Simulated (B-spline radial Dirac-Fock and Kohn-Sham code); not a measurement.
# Sg: non-radiative channels of the 2p3/2 vacancy

System: the Sg atom in the configuration [Rn] 5f14 6d4 7s2 (predicted ground configuration).

Input of the calculation (task.json; shells as n, l, electrons):

```json
{"items": [{
  "Z": 106,
  "q": 0,
  "cfg": [[1, 0, 2], [2, 0, 2], [2, 1, 6], [3, 0, 2], [3, 1, 6], [3, 2, 10], [4, 0, 2], [4, 1, 6], [4, 2, 10], [4, 3, 14], [5, 0, 2], [5, 1, 6], [5, 2, 10], [5, 3, 14], [6, 0, 2], [6, 1, 6], [6, 2, 4], [7, 0, 2]],
  "A": 269,
  "rrms": 5.9666,
  "do": ["binding", "quiet", "decay"],
  "holes": ["K", "L1", "L2", "L3", "M1", "M2", "M3", "M4", "M5", "N1", "N2", "N3", "N4", "N5", "N6", "N7"]
}]}
```

Launch: `python xray_run.py task.json out`

Method: independent-particle radiative and Coulomb Auger rates from relativistic LDA hole-state orbitals, with Dirac-Fock energies. Computed with a B-spline atomic structure program. Kinetic energies are configuration averages from the vacuum level; the two-hole energies are estimated from single-hole states.

| transition | kinetic energy (eV) | width (meV) | share (%) |
| --- | --- | --- | --- |
| L3-M1M3 | 8733.6 | 179 | 3.3 |
| L3-M2M3 | 9193.9 | 309 | 5.7 |
| L3-M1M5 | 9780.6 | 93.8 | 1.7 |
| L3-M2M5 | 10248.2 | 80.1 | 1.5 |
| L3-M3M3 | 11094.2 | 307 | 5.7 |
| L3-M3M4 | 11809.7 | 354 | 6.5 |
| L3-M3M5 | 12160.4 | 411 | 7.6 |
| L3-M4M5 | 12862.8 | 898 | 16.5 |
| L3-M5M5 | 13210.1 | 540 | 9.9 |
| L3-M3N2 | 15273.7 | 77.3 | 1.4 |
| L3-M3N3 | 15814.7 | 137 | 2.5 |
| L3-M3N4 | 16160.4 | 88.5 | 1.6 |
| L3-M3N5 | 16253.5 | 101 | 1.9 |
| L3-M4N5 | 16975.5 | 156 | 2.9 |
| L3-M5N4 | 17224.8 | 188 | 3.5 |
| L3-M5N5 | 17319.1 | 217 | 4.0 |

The listed channels hold 76 % of the non-radiative rate. Summed by principal shells, of 5.44 eV in all: LMM 60.2 %, LMN 28.1 %, LMO 6.5 %, LNN 3.0 %, LNO 1.4 %, LMP 0.6 %.
